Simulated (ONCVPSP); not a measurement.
# Pseudopotential generation for Pd: ONCV, PBEsol, fully relativistic.

ONCVPSP 4.0.1 input, shortened (lines: element, Z, core and valence counts, functional; n l f; lmax; l rc ep ncon nbas qcut; lloc lpopt rc5 dvloc0; l nproj debl; icmod fcfact rcfact), PBEsol, fully relativistic:

```
  Pd 46.00    8    1  -116133      upf
    1    0    2.00
    2    0    2.00
    2    1    6.00
    3    0    2.00
    3    1    6.00
    3    2   10.00
    4    0    2.00
    4    1    6.00
    4    2    9.75
    2
    0    1.85    0.43    3    7    3.60
    1    1.95    0.06    4    8    3.50
    2    2.00    0.00    4    9    9.00
    4    1    1.70    0.00
    0    1    1.70
    1    1    0.50
    2    1    3.10
    2    0.30    0.90
```

Open shells are filled in proportion to 2j + 1.

All-electron outer shells of the reference configuration (PBEsol, scalar-relativistic, ld1.x):

```tsv
shell	level (eV)	outermost node (bohr)	outermost maximum (bohr)
4d	-6.44	0.45	1.10
```

Q: Is a potential produced?

A: No. ONCVPSP 4.0.1 stopped with "optimize: ERROR ps0norm > uunorm, code will stop": the continuity conditions at rc already need more norm inside rc than the all-electron wave has, so norm conservation cannot be met. It happened in the p channel.

The ONCVPSP run behind this lasted 0.57 s of wall time on one thread (processor not recorded).
